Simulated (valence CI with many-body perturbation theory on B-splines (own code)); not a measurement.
# Level structure of Db55+

Computed by configuration interaction combined with many-body perturbation theory (CI+MBPT): four valence electrons over a frozen Dirac-Fock core [Kr] 4d10, a basis of 7 s, 7 p, 7 d, 7 f, 4 g, 2 h functions for each j, with the one-electron correlation potential Σ1 (screened to all orders), the two-electron term Σ2, the three-electron term Σ3, Breit, model QED; selected single and double excitations, second order for the rest, scaled by the run's own slope (own B-spline code, finite nucleus).

The last digits are not significant, and no measured levels were compared; by estimate large intervals hold to a few tenths of a per cent, small ones and those within an open d or f shell to about a per cent. The list stops below the first excitations out of the core. The start configuration was taken from a lighter ion of the sequence.

Levels 46 to 90 of 107, with energies above the lowest level, (4f5/2^4) J=4. "Leading %" is the weight of the configuration and term that name the level; weights of strongly mixed levels are sums over their largest components and can fall short. In the jj column 3d3/2^4 stands for four electrons in 3d with j = 3/2. Lifetimes count E1, E2, E3, M1 and M2 decay at the calculated energies, and are blank where another channel may lead or the interval is too uncertain; long ones can be off by a factor of two.

| No. | Configuration | Term | J | E (cm⁻¹) | Leading % | Leading jj | Lifetime |
| --- | --- | --- | --- | --- | --- | --- | --- |
| 46 | 4f4 | 5D | 2 | 610140 | 50 | 4f5/2^2 4f7/2^2 (94 %) | 2.53 μs |
| 47 | 4f4 | 3H | 5 | 610430 | 34 | 4f5/2^2 4f7/2^2 (90 %) |  |
| 48 | 4f4 | 3G | 4 | 614450 | 52 | 4f5/2^2 4f7/2^2 (97 %) | 5.84 μs |
| 49 | 4f4 | 3F | 3 | 616450 | 43 | 4f5/2^2 4f7/2^2 (92 %) | 4.50 μs |
| 50 | 4f4 | 5D | 3 | 618590 | 31 | 4f5/2^2 4f7/2^2 (94 %) | 6.93 μs |
| 51 | 4f4 | 1L | 8 | 623620 | 53 | 4f5/2^2 4f7/2^2 (99 %) | 20.1 μs |
| 52 | 4f4 | 5D | 0 | 632540 | 57 | 4f5/2^2 4f7/2^2 (96 %) | 1.53 μs |
| 53 | 4f4 | 3K | 7 | 636000 | 56 | 4f5/2^2 4f7/2^2 (99 %) |  |
| 54 | 4f4 | 3H | 5 | 661000 | 43 | 4f5/2^2 4f7/2^2 (92 %) |  |
| 55 | 4f4 | 3G | 3 | 664900 | 35 | 4f5/2^2 4f7/2^2 (94 %) |  |
| 56 | 4f4 | 1I | 6 | 665760 | 47 | 4f5/2^2 4f7/2^2 (95 %) | 20.8 μs |
| 57 | 4f4 | 3G | 4 | 673810 | 32 | 4f5/2^2 4f7/2^2 (94 %) | 6.39 μs |
| 58 | 4f4 | 3P | 2 | 678390 | 35 | 4f5/2^2 4f7/2^2 (92 %) |  |
| 59 | 4f4 | 3P | 1 | 691410 | 47 | 4f5/2^2 4f7/2^2 (93 %) | 2.93 μs |
| 60 | 4f4 | 3K | 7 | 711370 | 46 | 4f5/2 4f7/2^3 (97 %) | 1.30 μs |
| 61 | 4f4 | 3H | 4 | 722130 | 37 | 4f5/2^2 4f7/2^2 (80 %) | 2.81 μs |
| 62 | 4f4 | 5I | 8 | 728590 | 46 | 4f5/2 4f7/2^3 (94 %) | 1.84 μs |
| 63 | 4f4 | 3F | 2 | 736390 | 49 | 4f5/2^2 4f7/2^2 (78 %) | 2.10 μs |
| 64 | 4f4 | 3H | 6 | 748440 | 61 | 4f5/2^2 4f7/2^2 (71 %) |  |
| 65 | 4f4 | 3G | 4 | 769440 | 35 | 4f5/2 4f7/2^3 (72 %) | 1.79 μs |
| 66 | 4f4 | 3L | 9 | 770230 | 73 | 4f5/2 4f7/2^3 (100 %) |  |
| 67 | 4f4 | 5F | 5 | 773680 | 24 | 4f5/2 4f7/2^3 (96 %) | 1.39 μs |
| 68 | 4f4 | 3D | 1 | 776290 | 56 | 4f5/2 4f7/2^3 (99 %) | 1.50 μs |
| 69 | 4f4 | 3F | 3 | 778930 | 40 | 4f5/2 4f7/2^3 (98 %) | 1.75 μs |
| 70 | 4f4 | 3F | 2 | 784540 | 36 | 4f5/2 4f7/2^3 (84 %) | 1.81 μs |
| 71 | 4f4 | 1G | 4 | 787770 | 30 | 4f5/2^2 4f7/2^2 (63 %) |  |
| 72 | 4f4 | 3H | 6 | 788790 | 67 | 4f5/2 4f7/2^3 (70 %) | 2.71 μs |
| 73 | 4f4 | 3I | 7 | 803500 | 51 | 4f5/2 4f7/2^3 (98 %) | 2.92 μs |
| 74 | 4f4 | 3M | 10 | 808710 | 57 | 4f5/2 4f7/2^3 (98 %) |  |
| 75 | 4f4 | 1G | 4 | 818650 | 45 | 4f5/2 4f7/2^3 (93 %) | 2.07 μs |
| 76 | 4f4 | 3H | 5 | 827350 | 33 | 4f5/2 4f7/2^3 (92 %) | 1.51 μs |
| 77 | 4f4 | 3G | 3 | 829080 | 40 | 4f5/2 4f7/2^3 (94 %) | 1.25 μs |
| 78 | 4f4 | 3H | 6 | 833150 | 28 | 4f5/2 4f7/2^3 (96 %) | 2.18 μs |
| 79 | 4f4 | 1D | 2 | 834080 | 49 | 4f5/2 4f7/2^3 (81 %) | 3.00 μs |
| 80 | 4f4 | 3G | 5 | 838450 | 51 | 4f5/2 4f7/2^3 (93 %) | 2.29 μs |
| 81 | 4f4 | 1I | 6 | 840900 | 38 | 4f5/2 4f7/2^3 (91 %) | 2.53 μs |
| 82 | 4f4 | 1G | 4 | 848960 | 31 | 4f5/2 4f7/2^3 (90 %) | 1.96 μs |
| 83 | 4f4 | 3F | 3 | 856100 | 40 | 4f5/2 4f7/2^3 (96 %) | 1.61 μs |
| 84 | 4f4 | 3K | 8 | 865260 | 50 | 4f5/2 4f7/2^3 (98 %) |  |
| 85 | 4f4 | 1D | 2 | 872010 | 41 | 4f5/2^2 4f7/2^2 (63 %) |  |
| 86 | 4f4 | 3I | 7 | 881770 | 56 | 4f5/2 4f7/2^3 (98 %) | 2.91 μs |
| 87 | 4f4 | 3H | 4 | 900680 | 51 | 4f5/2 4f7/2^3 (81 %) | 1.99 μs |
| 88 | 4f4 | 3F | 2 | 913900 | 49 | 4f5/2 4f7/2^3 (91 %) | 1.61 μs |
| 89 | 4f4 | 3D | 1 | 914220 | 48 | 4f5/2 4f7/2^3 (94 %) | 1.22 μs |
| 90 | 4f4 | 3P | 0 | 914290 | 70 | 4f5/2^2 4f7/2^2 (56 %) |  |

Where two levels of one J and parity lie close, their mixing, g and order are uncertain.

Time and hardware: the run behind this took 2.3 min of wall time on one thread of Intel Xeon at 2.3 GHz. The host was shared, so the time is rough.
